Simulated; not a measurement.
Reactions of CH7FSSi2 (`C[Si](F)([SiH3])S`).

Computed with an electronic-structure code on PBE0-D4/def2-TZVP structures; ΔE is electronic, products minus reactants. CBS: MP2 limit from def2 TZ/QZ plus the TZ coupled-cluster correction, frozen cores. This one scheme is used for every species. Each species was taken in one conformer, which may not be the lowest.

(1) Order these by ΔE at CCSD(T)/CBS, lowest first. (Best estimate.)
A. `C[Si](F)([SiH3])S` + H₂ → `F[SiH]([SiH3])S` + CH₄
B. `C[Si](F)([SiH3])S` + HCl → `C[Si](F)(S)Cl` + SiH₄
C. `C[Si](F)([SiH3])S` + `N[SiH](N)S` → `CN[SiH](N)S` + `F[SiH]([SiH3])S`

Largest T1 diagnostic: 0.013, for `F[SiH]([SiH3])S`.

Answers

(1) B (-1.14 eV), A (-0.15 eV), C (+0.96 eV).

Wall times of runs on species here: PBE0-D4/def2-TZVP relaxation (9 runs), 0.15 s to 2.1 min each. They ran on 2 to 4 threads of various Arm Neoverse and Intel Xeon processors (where recorded). Some shared hosts; development build.
